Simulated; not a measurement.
Spin states of RbF, started from a rough parent molecule geometry. Each multiplicity (1, 3) was relaxed separately, from its own PBE0/def2-TZVP with def2 ECPs geometry; that of the singlet:

```xyz
2

Rb    -0.6259    -0.4988    -0.8530
F      0.6259     0.4988     0.8530
```

Charge 0. Energies are electronic, without zero-point terms. Runs at multiplicity 5 are not shown (unconverged, doubtful or too high), so this orders the listed states alone. The multiplicity alone is fixed; the spatial state is the one that the search reached.

Results with frozen-core CCSD(T)/def2-TZVP with def2 ECPs (unrestricted):

```tsv
state	ΔE (kcal/mol)	<S²> of the reference	point group	bonding	Hessian
singlet	0.0	0.00	C∞v	same bonds	minimum
triplet	104.1	2.00	C∞v	separated Rb + F (closest contact Rb···F 5.8 Å)	shallow minimum of a very loose contact (lowest mode 5 cm⁻¹)
```

- singlet: Distances (Å): Rb1–F2 2.358.
- triplet: Shortest distance (Å): Rb1···F2 5.80.

Frozen orbitals beyond the core potentials: 1. Spin–orbit coupling is left out, which matters for heavy atoms.
triplet: Which piece holds the spin is not read from the run.
triplet: Distances between the pieces and their soft modes are only loosely converged.
